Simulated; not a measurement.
Results of a calculation; reference values are marked as such.
Ne+, 9 electrons, occupied as 1s1.5 2s2 2p5 3s0.5 (fractional occupations, a model configuration). Level of theory: scalar-relativistic Kohn-Sham, exchange-only r2SCAN, spin-polarised, spherical densities, finite nucleus; open shells are filled with parallel spins first; meta-GGA in the generalised Kohn-Sham scheme; Fermi nuclear charge, rms radius 3.0055 fm (a radial shooting solver on a logarithmic mesh with Libxc functionals).

Normalised radial functions P(r) = r R(r), r in bohr:

r	2s down	2p down	3s up
0.01706	0.2240	0.0091	0.0534
0.02169	0.2712	0.0144	0.0646
0.02779	0.3257	0.0229	0.0775
0.03561	0.3835	0.0361	0.0912
0.04527	0.4382	0.0556	0.1041
0.05801	0.4858	0.0857	0.1152
0.07375	0.5121	0.1284	0.1210
0.0945	0.5034	0.1911	0.1180
0.1201	0.4429	0.2741	0.1023
0.154	0.3094	0.3857	0.0686
0.1973	0.0929	0.5240	0.0151
0.2508	-0.1904	0.6768	-0.0539
0.3214	-0.5265	0.8360	-0.1331
0.4086	-0.8359	0.9666	-0.2000
0.5236	-1.0624	1.0440	-0.2351
0.6656	-1.1320	1.0351	-0.2144
0.8529	-1.0313	0.9306	-0.1244
1.093	-0.7961	0.7467	0.0274
1.389	-0.5203	0.5308	0.2051
1.78	-0.2707	0.3176	0.3921
2.263	-0.1114	0.1597	0.5369
2.9	-0.0321	0.0615	0.5925
3.687	-0.0066	0.0182	0.5320
4.725	-0.0008	0.0035	0.3741
6.055	0.0000	0.0004	0.1953
7.697	0.0000	0.0000	0.0741
9.864	0.0000	0.0000	0.0178

2s down: eigenvalue -64.157 eV, 1 radial node at r = 0.215 bohr, <r> = 0.831 bohr, 90 % of the charge inside 1.32 bohr. 2p down: eigenvalue -38.876 eV, 0 radial nodes, <r> = 0.826 bohr, 90 % of the charge inside 1.41 bohr. 3s up: eigenvalue -8.980 eV, 2 radial nodes at r = 0.209, 1.05 bohr, <r> = 3.38 bohr, 90 % of the charge inside 5.05 bohr.

The calculation behind this took 0.13 s on one thread (processor not recorded).
